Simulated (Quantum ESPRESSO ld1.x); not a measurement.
Species: U. Configuration: [Rn] 5f2 6d1 7s2 7p1 (not the ground configuration).

All-electron calculation, scalar-relativistic Kohn-Sham, LDA (Slater exchange, Perdew-Wang correlation), spin-polarised, spherical densities, point nucleus; open shells are filled with parallel spins first. Program: ld1.x of Quantum ESPRESSO 7.5.

Energy parts (eV):
total: -760965.6
kinetic: 895919.1
electron-nucleus: -1927104.5
Hartree: 282674.3
exchange-correlation: -12454.6

Orbitals (lengths in bohr, moments of r in powers of bohr; <r^-3> diverges for s and p1/2):
| orbital | occ. | eigenvalue (eV) | <r^4> | <r> | <r^-3> |
|---|---|---|---|---|---|
| 1s up | 1 | -116031 | 1.955e-07 | 0.01364 | - |
| 1s down | 1 | -116031 | 1.955e-07 | 0.01364 | - |
| 2s up | 1 | -21701.9 | 0.00002679 | 0.05730 | - |
| 2s down | 1 | -21701.9 | 0.00002679 | 0.05730 | - |
| 2p up | 3 | -18025.5 | 0.00002443 | 0.05341 | 47500 |
| 2p down | 3 | -18025.5 | 0.00002443 | 0.05341 | 47500 |
| 3s up | 1 | -5484.63 | 0.0009462 | 0.1479 | - |
| 3s down | 1 | -5484.44 | 0.0009461 | 0.1479 | - |
| 3p up | 3 | -4464.79 | 0.001130 | 0.1522 | 11520 |
| 3p down | 3 | -4464.59 | 0.001130 | 0.1522 | 11520 |
| 3d up | 5 | -3581.85 | 0.0008719 | 0.1384 | 1280 |
| 3d down | 5 | -3581.69 | 0.0008718 | 0.1384 | 1280 |
| 4s up | 1 | -1402.23 | 0.01916 | 0.3203 | - |
| 4s down | 1 | -1402.07 | 0.01916 | 0.3203 | - |
| 4p up | 3 | -1069.20 | 0.02667 | 0.3452 | 3030 |
| 4p down | 3 | -1069.06 | 0.02667 | 0.3452 | 3030 |
| 4d up | 5 | -734.958 | 0.03354 | 0.3582 | 306.7 |
| 4d down | 5 | -734.798 | 0.03352 | 0.3582 | 306.7 |
| 4f up | 7 | -380.466 | 0.03876 | 0.3547 | 68.47 |
| 4f down | 7 | -380.247 | 0.03870 | 0.3546 | 68.48 |
| 5s up | 1 | -317.873 | 0.3452 | 0.6664 | - |
| 5s down | 1 | -317.172 | 0.3441 | 0.6659 | - |
| 5p up | 3 | -214.640 | 0.5709 | 0.7507 | 720.7 |
| 5p down | 3 | -213.753 | 0.5684 | 0.7499 | 723.0 |
| 5d up | 5 | -106.326 | 1.170 | 0.8811 | 59.41 |
| 5d down | 5 | -105.235 | 1.164 | 0.8798 | 59.69 |
| 6s up | 1 | -54.0145 | 7.844 | 1.450 | - |
| 6s down | 1 | -52.7065 | 7.887 | 1.452 | - |
| 6p up | 3 | -28.3900 | 18.38 | 1.772 | 124.0 |
| 6p down | 3 | -27.1834 | 18.65 | 1.777 | 122.9 |
| 5f up | 2 | -9.5594 | 11.33 | 1.380 | 6.036 |
| 5f down | 0 | -8.2940 | 11.83 | 1.386 | 6.037 |
| 7s up | 1 | -6.3418 | 353.2 | 3.693 | - |
| 7s down | 1 | -5.5707 | 387.9 | 3.762 | - |
| 6d up | 1 | -5.4014 | 146.1 | 2.797 | 5.183 |
| 6d down | 0 | -4.4604 | 165.2 | 2.855 | 4.955 |
| 7p up | 1 | -2.3340 | 1475 | 5.200 | 11.29 |
| 7p down | 0 | -1.7928 | 1915 | 5.480 | 9.867 |

The highest occupied level is 7p up at -2.334 eV. The configuration is held as typed, so some empty levels lie below it. The density falls to 0.001 e/bohr^3 at r = 5.60 bohr. Summed over all electrons, <r^2> = 120.2 bohr^2, which gives a Langevin (diamagnetic) susceptibility term of -95.2 x 10^-6 cm^3/mol.

Timing: the run behind this needed 1.1 s of wall time on one thread (processor not recorded).
